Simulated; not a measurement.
All-electron atom: Hf4+ in [Xe] 4f14 (the NIST ground configuration).

All-electron calculation, Dirac Kohn-Sham, PBE, spin-unpolarised, spherical densities, finite nucleus; Fermi nuclear charge, rms radius 5.347 fm. Program: a radial shooting solver on a logarithmic mesh with Libxc functionals.

Energy parts (hartree):
part                       energy
total                 -15092.7900
kinetic                16876.4288
electron-nucleus      -37479.4902
Hartree                 5818.8221
exchange-correlation    -308.5507

Orbitals (lengths in bohr, moments of r in powers of bohr; r(90%) holds 90 % of the orbital's charge):
| orbital | occ. | eigenvalue (hartree) | <r^2> | r(90%) |
|---|---|---|---|---|
| 1s1/2 | 2 | -2396.778 | 0.0004952 | 0.0345 |
| 2s1/2 | 2 | -410.9096 | 0.007584 | 0.125 |
| 2p1/2 | 2 | -392.5902 | 0.005432 | 0.110 |
| 2p3/2 | 4 | -348.7920 | 0.006638 | 0.120 |
| 3s1/2 | 2 | -94.78491 | 0.04968 | 0.306 |
| 3p1/2 | 2 | -86.64646 | 0.04570 | 0.298 |
| 3p3/2 | 4 | -77.25992 | 0.05237 | 0.318 |
| 3d3/2 | 4 | -63.45964 | 0.04079 | 0.290 |
| 3d5/2 | 6 | -61.41222 | 0.04263 | 0.296 |
| 4s1/2 | 2 | -20.29950 | 0.2478 | 0.673 |
| 4p1/2 | 2 | -16.96224 | 0.2568 | 0.691 |
| 4p3/2 | 4 | -14.81544 | 0.2933 | 0.739 |
| 4d3/2 | 4 | -9.32539 | 0.3245 | 0.795 |
| 4d5/2 | 6 | -8.93233 | 0.3387 | 0.812 |
| 5s1/2 | 2 | -3.95567 | 1.421 | 1.62 |
| 5p1/2 | 2 | -2.99550 | 1.735 | 1.80 |
| 5p3/2 | 4 | -2.69492 | 2.008 | 1.94 |
| 4f5/2 | 6 | -2.16082 | 0.5627 | 1.12 |
| 4f7/2 | 8 | -2.09635 | 0.5834 | 1.14 |

The highest occupied level is 4f7/2 at -57.045 eV. The electron density at the nucleus is 1.209e+06 e/bohr^3. Summed over all electrons, <r^2> = 28.77 bohr^2, which gives a Langevin (diamagnetic) susceptibility term of -22.8 x 10^-6 cm^3/mol. For comparison, the ionisation energy in NIST's Atomic Spectra Database is 68.37 eV (semi-empirical). In exact Kohn-Sham theory the highest level is minus the ionisation energy, but local and semilocal functionals leave it too shallow, through self-interaction and a potential that decays too fast; potentials with the right tail come closer.

Run time: the calculation behind this took 0.16 s on one thread (processor not recorded).
